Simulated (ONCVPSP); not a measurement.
# Building the ONCV potential for polonium (Po) (PBE, scalar-relativistic).

- Element: polonium
- Generator: ONCVPSP 4.0.1
- Type: optimised norm-conserving Vanderbilt (ONCV)
- Functional: PBE
- Relativity: scalar-relativistic
- Frozen core: [Xe] 4f14 5d10
- Valence charge: 6
- Reference configuration: 6s2 6p4
- Partial waves: 6s: rc 1.80 bohr, ncon 3, nbas 6, qcut 2.8 1/bohr, 2 projectors, debl 1 Ha; 6p: rc 1.80 bohr, ncon 4, nbas 8, qcut 4.7 1/bohr, 3 projectors, debl 3.3 Ha
- Local potential: polynomial inside 1.35 bohr (lpopt 3, dvloc0 0 Ha)
- Core correction: polynomial model core, fcfact 0.35

Q: Estimate the cutoffs (Ha) at which the residual kinetic energy of the hardest occupied pseudo-wave falls to 1 and 0.1 mHa per electron.

A: 25 Ha and 61 Ha.

Q: What does a ghost test show?

A: Ghosts flagged at negative energy: s at -21.7 eV, p at -104.5 eV; no localised positive-energy state flagged. A true bound ghost makes a file unfit for plane-wave use.

Q: Tests: 6s2 6p3; 6s2 6p2; 6s2 6p1; 6s1 6p4. Which has the largest error in its energy relative to the reference configuration, and how large is it?

A: 6s2 6p1, with -197 meV (all-electron minus pseudo) on +51.71 eV.

Time and hardware: the ONCVPSP run behind this took 3.6 s on one thread (processor not recorded).
